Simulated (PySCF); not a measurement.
Chain-length series, n-germane amino/cyano (end groups after the name). All species are isolated molecules in the gas phase. One relaxed conformer stands for each flexible species; it need not be the lowest. Strings in code marks are SMILES.

Method: PBE-D3(BJ)/def2-TZVP // PBE0-D3(BJ)/def2-SVP (PySCF). Excitations are Tamm–Dancoff values on a coarser integration grid. The basis has no diffuse functions, so Rydberg states are missing or too high.

```json
[
 {"species": "n = 1 (`N#[C][GeH2][NH2]`)", "S1–T1 gap (TDA) (eV)": "0.30", "T1 excitation (TDA) (eV)": "4.84", "HOMO (eV)": "-6.57", "S1 oscillator strength": "0.010"},
 {"species": "n = 2 (`N#[C][GeH2][GeH2][NH2]`)", "S1–T1 gap (TDA) (eV)": "0.28", "T1 excitation (TDA) (eV)": "4.78", "HOMO (eV)": "-6.35", "S1 oscillator strength": "0.005"},
 {"species": "n = 3 (`N#[C][GeH2][GeH2][GeH2][NH2]`)", "S1–T1 gap (TDA) (eV)": "0.23", "T1 excitation (TDA) (eV)": "4.48", "HOMO (eV)": "-6.25", "S1 oscillator strength": "0.018"},
 {"species": "n = 4 (`N#[C][GeH2][GeH2][GeH2][GeH2][NH2]`)", "S1–T1 gap (TDA) (eV)": "0.17", "T1 excitation (TDA) (eV)": "4.26", "HOMO (eV)": "-6.16", "S1 oscillator strength": "0.021"},
 {"species": "n = 5 (`[NH2][GeH2][GeH2][GeH2][GeH2][GeH2][C]#N`)", "S1–T1 gap (TDA) (eV)": "0.14", "T1 excitation (TDA) (eV)": "4.10", "HOMO (eV)": "-6.10", "S1 oscillator strength": "0.033"}
]
```
